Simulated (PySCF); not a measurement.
H4AlClO (SMILES O.[AlH2][Cl]), singlet, at a GFN2-xTB geometry (such geometries of metal compounds can be far from the true shape); PySCF with DF-MP2/def2-SVP.

This input is right and runs as meant.

Here is a job for PySCF.
```python
from pyscf import gto, scf, mp

mol = gto.Mole()
mol.atom = '''
    Al    0.814851   -0.130164    0.082854
    H     1.402490   -0.754502    1.377178
    H     1.830459    0.461056   -0.932085
    Cl   -0.959352   -0.855931   -0.624425
    O     0.267672    1.557175    0.862040
    H    -0.603450    1.963623    0.938839
    H     0.945050    2.115387    1.257875
'''
mol.basis = 'def2-svp'
mol.charge = 0
mol.spin = 0
mol.verbose = 4
mol.build()

mf = scf.RHF(mol)
mf = mf.density_fit(auxbasis='def2-universal-jkfit')
mf.kernel()

pt = mp.MP2(mf, frozen=11)
pt.kernel()
print('E(MP2) = %.10f' % pt.e_tot)
```

It converges to -778.81658 Eh.

Edit:
```diff
-pt = mp.MP2(mf, frozen=11)
-pt.kernel()
+pt = mp.MP2(mf)
+pt.kernel(11)
 print('E(MP2) = %.10f' % pt.e_tot)
```

Problem. Predict the outcome of the edited job.

Solution. The core count was passed to kernel() in place of the constructor. The run ends without an error, but with the wrong result: -778.83811 Eh against -778.81658 Eh for the correct input (-13.51 kcal/mol). Signs: MP2 correlation energy -0.4258 Eh in place of -0.4042 Eh.

Edit:
```diff
-pt = mp.MP2(mf, frozen=11)
+pt = mp.MP2(mf)
 pt.kernel()
+pt.frozen = 11
 print('E(MP2) = %.10f' % pt.e_tot)
```

Problem. What happens when this is run?

Solution. frozen was set behind kernel(). The run ends without an error, but with the wrong result: -778.83811 Eh against -778.81658 Eh for the correct input (-13.51 kcal/mol). Signs: MP2 correlation energy -0.4258 Eh in place of -0.4042 Eh.

Edit:
```diff
-pt = mp.MP2(mf, frozen=11)
+pt = mp.MP2(mf, frozen=[1, 2, 3, 4, 5, 6, 7, 8, 9, 10, 11])
 pt.kernel()
```

Problem. Predict the outcome of the edited job.

Solution. The frozen orbitals were listed from 1, but PySCF counts from 0. The run ends without an error, but with the wrong result: -778.75968 Eh against -778.81658 Eh for the correct input (35.70 kcal/mol). Signs: MP2 correlation energy -0.3474 Eh in place of -0.4042 Eh.

Edit:
```diff
 pt.kernel()
-print('E(MP2) = %.10f' % pt.e_tot)
+print('E(MP2) = %.10f' % pt.e_corr)
```

Problem. What does the program do after this edit?

Solution. pt.e_corr was printed as the total energy. The run ends without an error and prints the correlation energy, -0.40424 Eh, under the name of the total, which is -778.81658 Eh.
